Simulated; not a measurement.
Which method gave which barrier?

Saddle point of CH11F2NO2Si2, closed shell (CH₆F₂OSi₂ ([CH3][Si]([F])([F])[O][SiH3]) + H₂O + NH₃ → CH₅F₂NSi ([CH3][Si]([NH2])([F])[F]) + SiH₄O ([OH][SiH3]) + H₂O; bonds formed: O2–H9, H7–O10; dative contacts that become bonds: Si1–N8; bonds broken: Si1–O2, H7–N8, H9–O10), PBE0-D4/def2-TZVP structure:

Si1  (0.381, 0.769, 0.856)
O2  (0.028, -0.858, -0.174)
Si3  (0.827, -2.303, -0.075)
F4  (1.121, -0.224, 1.889)
F5  (0.521, 2.089, 1.829)
C6  (1.273, 1.452, -0.625)
H7  (-1.897, 0.468, -0.275)
N8  (-1.436, 0.850, 0.917)
H9  (-0.920, -0.673, -0.859)
O10  (-1.990, -0.218, -1.224)
H11  (0.481, -3.035, 1.168)
H12  (0.400, -3.112, -1.248)
H13  (2.292, -2.081, -0.138)
H14  (0.626, 1.465, -1.506)
H15  (1.640, 2.462, -0.442)
H16  (2.120, 0.807, -0.873)
H17  (-1.737, 1.741, 1.295)
H18  (-1.802, 0.128, 1.532)
H19  (-1.929, 0.273, -2.047)
(Å)

Computed with an electronic-structure code (basis: def2-TZVPP, with def2-QZVPP for the basis limit); correlated methods freeze the cores. B3LYP uses VWN-RPA correlation. Extrapolation: Hartree–Fock as exp(−7.88 √X), correlation as X^−2.97. Four methods, as single points on the PBE0-D4 structures, gave these electronic barriers from the start structure: 23.29, 25.88, 28.42, 42.33 kcal/mol.

Q: The methods were, in alphabetical order, B3LYP-D4, BLYP-D4, CCSD(T), HF. Which gave which? (A judgement: the text doesn't fix the answer.)

A: By the calculation: BLYP-D4 23.29; B3LYP-D4 25.88; CCSD(T) 28.42; HF 42.33 kcal/mol. For comparison, CCSD(T) at an estimated basis limit (MP2 extrapolated from triple and quadruple zeta, plus CCSD(T) − MP2 in triple zeta) gives 28.79 kcal/mol.

T1 diagnostic: at most 0.012.

Labels in which every atom is bracketed show which atoms are joined, not bond orders.

For scale, one of the runs: CCSD(T)/def2-TZVPP, 424 basis functions, launched by `dft run in.yaml --threads 4 --pin off --events-out ev --progress --plain --max-ram 46080MiB --backend cuda --devices 0, --max-vram 37GiB`. The run took 30 s on 4 CPU threads of an AMD EPYC 7R13 and a share of one NVIDIA H100 (shared host), with 0.93 GiB of host memory at its peak.
